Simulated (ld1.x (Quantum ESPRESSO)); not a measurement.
**Transferability test, PAW potential for Zn (Z = 30)**

| Item | Value |
| --- | --- |
| Element | Zn (Z = 30) |
| Generator | ld1.x (Quantum ESPRESSO) 7.5 |
| Type | PAW |
| Functional | LDA (PZ) |
| Relativity | scalar-relativistic |
| Frozen core | [Ne] 3s2 |
| Valence charge | 18 |
| Reference configuration | 3p6 3d10 4s0 4p0 (charge +2) |
| Partial waves | 4s (bound, empty): rcut 1.30, rcutus 1.70 bohr; 4s channel at 2.15 Ry: rcut 1.30, rcutus 1.70 bohr; 3p (bound): rcut 1.00, rcutus 1.05 bohr; 4p (bound, empty): rcut 1.00, rcutus 1.05 bohr; 3d (bound): rcut 0.85, rcutus 1.10 bohr; 3d channel at 0.7 Ry: rcut 0.85, rcutus 1.10 bohr |
| Local potential | all-electron potential smoothed inside 0.90 bohr (lloc = -1) |
| Core correction | Bessel-smoothed model core, default radius (core density twice the valence density) |
| Augmentation charge | BG, radius 0.80 bohr |

Energies are relative to the spin-unpolarised reference configuration 3p6 3d10 4s0 4p0; without spin polarisation the order of configurations can differ from experiment. Spin-polarised rows fill each open shell by Hund’s rule, majority spin first.

Its overlap operator is not positive definite in a basis up to 400 Ry (lowest eigenvalue p -2.45), so the file is unfit for use: the generalised eigenproblem breaks down once the basis is large enough, and its test numbers describe a broken file.

```json
{"valence configuration": "3p6 3d10 4s2 4p0", "charge": "0", "ΔE all-electron (eV)": "-28.959", "error AE − PS (meV)": "+57"}
{"valence configuration": "3p6 3d10 4s1 4p0", "charge": "+1", "ΔE all-electron (eV)": "-18.769", "error AE − PS (meV)": "+24"}
{"valence configuration": "3p6 3d9 4s0 4p0", "charge": "+3", "ΔE all-electron (eV)": "40.891", "error AE − PS (meV)": "-20"}
{"valence configuration": "3p6 3d9 4s2 4p1", "charge": "0", "ΔE all-electron (eV)": "-16.604", "error AE − PS (meV)": "+154"}
{"valence configuration": "3p6 3d10 4s1 4p1", "charge": "0", "ΔE all-electron (eV)": "-23.775", "error AE − PS (meV)": "+25"}
{"valence configuration": "3p6 3d10 4s0 4p2", "charge": "0", "ΔE all-electron (eV)": "-18.205", "error AE − PS (meV)": "+4.5"}
{"valence configuration": "3p6 3d8 4s0 4p0", "charge": "+4", "ΔE all-electron (eV)": "103.039", "error AE − PS (meV)": "-113"}
{"valence configuration": "3p6 3d10 4s1 4p0 (spin-polarised)", "charge": "+1", "ΔE all-electron (eV)": "-19.017", "error AE − PS (meV)": "+24"}
{"valence configuration": "3p6 3d9 4s0 4p0 (spin-polarised)", "charge": "+3", "ΔE all-electron (eV)": "40.619", "error AE − PS (meV)": "-13"}
```

Note: ghost state, extra bound levels that the all-electron valence spectrum of the same l lacks: s at -194.7 eV (p not tested). A true bound ghost makes a file unfit for plane-wave use.

The calculation behind this took 2.6 s (wall time) on one thread (processor not recorded).
